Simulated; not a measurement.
A set of 12 reactions (isomerisation), with CCSD(T)/CBS values in kJ/mol:

```
                                    reaction      ΔE
 `C[C@@H]1CCC[C@H](C)C1` → `C=C(C)CC(C)(C)C`    82.3
                     `ClB1CCO1` → `ClC1CBO1`   140.4
          `N=C(N)O[SiH3]` → `NC1(N)O[SiH2]1`   134.0
                          `N=C=CN` → `NC#CN`    38.7
                     `ClCC1CO1` → `ClC1CCO1`   -19.1
                `OCN[SiH2]O` → `CO[SiH](N)O`  -158.1
                     `ClB1CCO1` → `ClBC1CO1`   222.6
       `Cc1cccc2ccccc12` → `Cc1ccc2ccccc2c1`    -0.6
                  `B[SiH](C)C` → `BCC[SiH3]`    25.9
`O[CH]1[SiH2][GeH2]1` → `O=[CH][GeH2][SiH3]`   -75.7
                         `CC(=N)F` → `C=NCF`    70.1
                     `ClB1CCO1` → `OB1CC1Cl`   170.5
```

Calculated with an electronic-structure code (gas phase, PBE0-D4/def2-TZVP geometries, no zero-point term in ΔE). CBS: MP2 limit from def2 TZ/QZ plus the TZ coupled-cluster correction, frozen cores. Functionals use def2-TZVPP. B3LYP here is the variant with VWN-RPA as its local correlation; programs differ in this. For Ge outer-core shells are correlated without core-valence functions, which leaves a few kJ/mol of doubt a bond. Scalar relativity is left out up to krypton. One conformer a species, not always the lowest.

Question: Give the mean, mean absolute and largest difference (level minus CCSD(T)/CBS, kJ/mol) for: r2SCAN-D4, PBE0-D4, B3LYP-D4, ωB97M-V, B2PLYP, PBE, PBE0, B3LYP, SCS-MP2/def2-TZVPP, CCSD(T)/def2-TZVPP, HF/def2-QZVPP, SCS-MP2/def2-QZVPP, HF/CBS(def2), CCSD/CBS(def2). (Estimate.)

Answer: The calculation gave: 
| level | mean | mean absolute | largest |
| --- | --- | --- | --- |
| r2SCAN-D4 | 1.7 | 3.7 | 8.4 |
| PBE0-D4 | 2.2 | 4.5 | 14.8 |
| B3LYP-D4 | -1.9 | 5.4 | -17.8 |
| ωB97M-V | 0.2 | 2.2 | 4.5 |
| B2PLYP | -0.9 | 3.8 | -16.4 |
| PBE | 0.1 | 5.3 | 14.6 |
| PBE0 | 2.2 | 4.6 | 16.1 |
| B3LYP | -2.0 | 5.9 | -20.8 |
| SCS-MP2/def2-TZVPP | -0.5 | 4.1 | -16.0 |
| CCSD(T)/def2-TZVPP | 0.7 | 3.2 | -11.0 |
| HF/def2-QZVPP | -1.0 | 12.0 | 54.2 |
| SCS-MP2/def2-QZVPP | -0.9 | 3.2 | -10.2 |
| HF/CBS(def2) | -1.0 | 12.0 | 54.2 |
| CCSD/CBS(def2) | 0.1 | 2.0 | 4.4 |

The largest T1 diagnostic in the set is 0.015, for `O=[CH][GeH2][SiH3]` (customary mark 0.02).

CCSD(T)/CBS is a level of theory with its own doubt, and the functionals carry their triple-zeta basis error, so these figures describe this set and don't rank the functionals.

Wall-clock times of runs on species here (8 to 24 atoms): PBE0-D4/def2-TZVPP single point (22 runs), 1.6 to 11 s each on 2 to 5 threads, plus one NVIDIA H100 GPU for 4 of the runs; B97M-V/def2-TZVPP single point (15 runs), 3.6 to 15 s each on 2 to 5 threads, plus one NVIDIA H100 GPU for 3 of the runs; MP2/def2-QZVPP single point (22 runs), 5.5 to 39 s each on 2 to 5 threads, plus one NVIDIA H100 GPU for 4 of the runs; PBE0-D4/def2-TZVP vibrational analysis (12 runs), 62 s to 3.5 min each on 2 to 4 threads. They ran on various AMD EPYC, Arm Neoverse and Intel Xeon processors. The hosts and some GPUs were shared with other jobs. The program was a development build.
